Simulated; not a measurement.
**Nudged elastic band run: FH₅W**

Input:

```yaml
crystal:
  periodic: [false, false, false]
  atoms:
    - { symbol: W, position_ang: [0.322478, -0.180772, -0.136363] }
    - { symbol: H, position_ang: [0.453122, 0.782886, 1.249183] }
    - { symbol: H, position_ang: [1.841866, -0.159399, 0.644987] }
    - { symbol: H, position_ang: [-0.652239, 1.146171, 0.059562] }
    - { symbol: H, position_ang: [-1.065903, -0.269514, 0.82652] }
    - { symbol: H, position_ang: [-0.405248, -1.717811, 0.023333] }
    - { symbol: F, position_ang: [0.405624, 0.398439, -1.897523] }
basis:
  gaussian: { orbitals: def2-SVPD }
hamiltonian:
  xc: lda
neb:
  order_check: false
  images: 5
  f_tol: 0.03
  max_iterations: 60
  final_atoms:
    - { symbol: W, position_ang: [0.16764175, 0.0409809, -0.13492623] }
    - { symbol: H, position_ang: [0.95174579, 1.11388178, 0.90989799] }
    - { symbol: H, position_ang: [1.49157668, -0.58301555, 0.71123185] }
    - { symbol: H, position_ang: [-0.82887475, 1.17373362, 0.62695526] }
    - { symbol: H, position_ang: [-1.3827073, -0.49788357, 0.26777142] }
    - { symbol: H, position_ang: [0.0514636, -1.58713418, 0.30276503] }
    - { symbol: F, position_ang: [0.44885422, 0.339437, -1.91399632] }
  initial_path:
    images:
      - { positions_ang: [[0.322478, -0.180772, -0.136363], [0.453122, 0.782886, 1.249183], [1.841866, -0.159399, 0.644987], [-0.652239, 1.146171, 0.059562], [-1.065903, -0.269514, 0.82652], [-0.405248, -1.717811, 0.023333], [0.405624, 0.398439, -1.897523]] }
      - { positions_ang: [[0.21253726, -0.12696121, -0.08721208], [0.65844209, 0.56917007, 1.36371527], [1.80003255, -0.03238664, 0.70390132], [-0.51406959, 1.32580674, 0.03780936], [-1.27930535, -0.26219322, 0.60245219], [-0.19581788, -1.71979317, 0.02484715], [0.21788093, 0.24635742, -1.8758142]] }
      - { positions_ang: [[0.10259652, -0.07315042, -0.03806116], [0.86376218, 0.35545414, 1.47824754], [1.75819909, 0.09462573, 0.76281564], [-0.37590018, 1.50544249, 0.01605671], [-1.4927077, -0.25487244, 0.37838438], [0.01361223, -1.72177534, 0.0263613], [0.03013786, 0.09427585, -1.85410541]] }
      - { positions_ang: [[-0.00734421, -0.01933963, 0.01108976], [1.06908226, 0.14173821, 1.59277981], [1.71636564, 0.22163809, 0.82172996], [-0.23773078, 1.68507823, -0.00569593], [-1.70611005, -0.24755166, 0.15431657], [0.22304235, -1.7237575, 0.02787545], [-0.15760521, -0.05780573, -1.83239661]] }
      - { positions_ang: [[0.05098444, 0.00076721, -0.03758224], [1.0299701, 0.46578607, 1.36515254], [1.64143598, -0.04657979, 0.78489726], [-0.43477877, 1.51463003, 0.2051878], [-1.59830913, -0.33099563, 0.19213485], [0.16584943, -1.6782164, 0.11950531], [0.04454793, 0.07460851, -1.85959651]] }
      - { positions_ang: [[0.1093131, 0.02087406, -0.08625424], [0.99085794, 0.78983393, 1.13752526], [1.56650633, -0.31479767, 0.74806455], [-0.63182676, 1.34418182, 0.41607153], [-1.49050821, -0.4144396, 0.22995314], [0.10865652, -1.63267529, 0.21113517], [0.24670108, 0.20702275, -1.88679641]] }
      - { positions_ang: [[0.16764175, 0.0409809, -0.13492623], [0.95174579, 1.11388178, 0.90989799], [1.49157668, -0.58301555, 0.71123185], [-0.82887475, 1.17373362, 0.62695526], [-1.3827073, -0.49788357, 0.26777142], [0.0514636, -1.58713418, 0.30276503], [0.44885422, 0.339437, -1.91399632]] }
```

Command:

```bash
$ dft run input.yaml --threads 2 --pin off --max-ram 3072MiB --backend cpu --events-out ev --progress --plain --runs-dir out
```

Output, in part (warnings, iteration lines, the closing report on the highest movable image, with atoms numbered from 0):

```
NEB end point (image 0): max|allowed force component| = 2.997e-2 eV/Å (the criterion of neb.relax_end_points is 1.000e-2)
NEB end point (image 6): max|allowed force component| = 2.324e-2 eV/Å (the criterion of neb.relax_end_points is 1.000e-2)
NEB iter   1: max|band force component| = 7.117e0 eV/Å  barrier→ = 4.5935 eV  barrier← = 5.0973 eV  Δτ_max = 0.1887 Å  (460 SCF iters)
NEB iter   2: max|band force component| = 3.447e0 eV/Å  barrier→ = 3.0526 eV  barrier← = 3.5564 eV  Δτ_max = 0.1948 Å  (197 SCF iters)
NEB iter   3: max|band force component| = 1.936e0 eV/Å  barrier→ = 2.2823 eV  barrier← = 2.7862 eV  Δτ_max = 0.2000 Å  (188 SCF iters)
NEB iter   4: max|band force component| = 1.437e0 eV/Å  barrier→ = 1.8199 eV  barrier← = 2.3237 eV  Δτ_max = 0.2000 Å  (183 SCF iters)
NEB iter   5: max|band force component| = 1.233e0 eV/Å  barrier→ = 1.7614 eV  barrier← = 2.2652 eV  Δτ_max = 0.2000 Å  (179 SCF iters)
NEB iter   6: max|band force component| = 2.120e0 eV/Å  barrier→ = 1.8875 eV  barrier← = 2.3914 eV  Δτ_max = 0.0941 Å  (183 SCF iters)
NEB iter   7: max|band force component| = 2.313e0 eV/Å  barrier→ = 1.5310 eV  barrier← = 2.0348 eV  Δτ_max = 0.1933 Å  (162 SCF iters)
NEB iter   8: max|band force component| = 1.958e0 eV/Å  barrier→ = 1.1897 eV  barrier← = 1.6935 eV  Δτ_max = 0.1945 Å  (168 SCF iters)
NEB iter   9: max|band force component| = 1.952e0 eV/Å  barrier→ = 0.9089 eV  barrier← = 1.4127 eV  Δτ_max = 0.1992 Å  (168 SCF iters)
NEB iter  10: max|band force component| = 1.673e0 eV/Å  barrier→ = 0.2974 eV  barrier← = 0.8012 eV  Δτ_max = 0.2000 Å  (173 SCF iters)
NEB iter  11: max|band force component| = 2.223e0 eV/Å  barrier→ = 0.0214 eV  barrier← = 0.5253 eV  Δτ_max = 0.2000 Å  (167 SCF iters)
NEB iter  12: max|band force component| = 1.576e0 eV/Å  barrier→ = 0.0000 eV  barrier← = 0.5038 eV  Δτ_max = 0.1989 Å  (175 SCF iters)
NEB iter  13: max|band force component| = 5.863e-1 eV/Å  barrier→ = 0.0071 eV  barrier← = 0.5110 eV  Δτ_max = 0.0513 Å  (177 SCF iters)
NEB iter  14: max|band force component| = 4.950e-1 eV/Å  barrier→ = 0.0068 eV  barrier← = 0.5107 eV  CI = image 1  Δτ_max = 0.0161 Å  (157 SCF iters)
NEB iter  15: max|band force component| = 7.478e-2 eV/Å  barrier→ = 0.0068 eV  barrier← = 0.5106 eV  CI = image 1  Δτ_max = 0.0034 Å  (162 SCF iters)
NEB iter  16: max|band force component| = 2.167e-2 eV/Å  barrier→ = 0.0067 eV  barrier← = 0.5106 eV  CI = image 1  Δτ_max = 0.0000 Å  (303 SCF iters)
Total energy: -4599.30044676 eV, -169.0211739006 hartree
Atom 0 at     0.292273    -0.149129    -0.140882 Å, force     0.001243    -0.001503     0.004442 eV/Å
Atom 1 at     0.555181     0.859151     1.198894 Å, force     0.000517    -0.000049     0.000185 eV/Å
Atom 2 at     1.802132    -0.287888     0.644319 Å, force    -0.000812     0.000045     0.000064 eV/Å
Atom 3 at    -0.659221     1.181015     0.147126 Å, force    -0.000600     0.001025    -0.000030 eV/Å
Atom 4 at    -1.145257    -0.261029     0.754577 Å, force    -0.000069    -0.000422    -0.000305 eV/Å
Atom 5 at    -0.359516    -1.711761     0.079491 Å, force    -0.000201    -0.000416     0.000218 eV/Å
Atom 6 at     0.414108     0.369640    -1.913826 Å, force    -0.000077     0.001319    -0.004573 eV/Å
Dipole moment:     0.074844    -0.109524    -0.010570 e Å
```

It converged. The top lies less than 8 meV above the higher end, about what the thresholds resolve: that end is a shoulder or a very shallow well. A vibrational analysis at the climbing image gives one clearly imaginary mode, 356i cm⁻¹: a first-order saddle point.

Final band:

| image | path coordinate (Å) | energy (kcal/mol) |
| --- | --- | --- |
| 0 | 0.00 | 0.0 |
| 1 | 0.24 | 0.2 |
| 2 | 0.48 | -0.5 |
| 3 | 0.72 | -2.9 |
| 4 | 0.96 | -6.7 |
| 5 | 1.20 | -10.1 |
| 6 | 1.43 | -11.6 |

Time of the run: 92 s on 2 threads of Arm Neoverse V1, with other jobs on the host, peak memory 0.16 GiB.
